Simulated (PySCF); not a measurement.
Hf(C5H4CN)Cl3, C₆H₄Cl₃HfN (singlet state).
Cartesian coordinates in Å at the PBE0-D3(BJ)/def2-SVP level; atoms count from 1:
```xyz
15
C6H4Cl3HfN angstrom
Hf    -0.0413    0.2026   -1.4390
C      0.4405   -0.7768    0.8259
C      1.2045   -1.9766    0.8933
N      1.8242   -2.9537    0.9587
C     -0.9792   -0.6947    0.7186
C     -1.3224    0.6707    0.6672
C     -0.1276    1.4367    0.7484
C      0.9623    0.5503    0.8487
H     -1.6583   -1.5439    0.6741
H     -2.3303    1.0717    0.5647
H     -0.0647    2.5239    0.7191
H      2.0165    0.8115    0.9192
Cl     2.1796    0.2050   -2.1938
Cl    -1.0684    2.0587   -2.4383
Cl    -1.0681   -1.6616   -2.4230
```

Computed at PBE0/pcSseg-1 (def2-TZVP on Hf) (PySCF, non-relativistic but for the core potentials past Kr), with Q(14N) = 0.02044 b, Q(35Cl) = −0.0817 b: N4, 14N (I = 1): χzz = -4.615 MHz, η = 0.117; Cl13, 35Cl (I = 3/2): χzz = -13.35 MHz, η = 0.383; Cl14, 35Cl (I = 3/2): χzz = -13.12 MHz, η = 0.403; Cl15, 35Cl (I = 3/2): χzz = -13.38 MHz, η = 0.354.

(1) Find the zero-field quadrupole resonance frequencies of 14N at N4.

(2) Find the zero-field quadrupole resonance frequencies of 35Cl at Cl13.

(3) Find the zero-field quadrupole resonance frequencies of 35Cl at Cl14.

(4) Find the zero-field quadrupole resonance frequencies of 35Cl at Cl15.

Answers

(1) From ν± = (3/4)|χ|(1 ± η/3) and ν0 = |χ|η/2: ν+ 3.597 MHz, ν− 3.326 MHz, ν0 0.271 MHz (nitrogen bonded to C).

(2) From ν = (|χ|/2)√(1 + η²/3): ν = 6.838 MHz (chlorine bonded to Hf). For 37Cl the ratio of quadrupole moments, 0.7881, gives 5.389 MHz.

(3) From ν = (|χ|/2)√(1 + η²/3): ν = 6.734 MHz (chlorine bonded to Hf). For 37Cl the ratio of quadrupole moments, 0.7881, gives 5.307 MHz.

(4) From ν = (|χ|/2)√(1 + η²/3): ν = 6.829 MHz (chlorine bonded to Hf). For 37Cl the ratio of quadrupole moments, 0.7881, gives 5.382 MHz.

In a crystal, neighbours and librations shift these lines. Isolated species at its PBE0-D3(BJ)/def2-SVP geometry, gas phase. Atoms past krypton carry effective core potentials; spin–orbit coupling is left out. These gradients aren't converged with respect to the basis.

These values come from a run that also computed NMR shieldings. Hardware: AMD EPYC, one thread, shared host. Cost: 2.1 min wall (with the writing of density and orbital grids), 1.4 GiB resident at most.
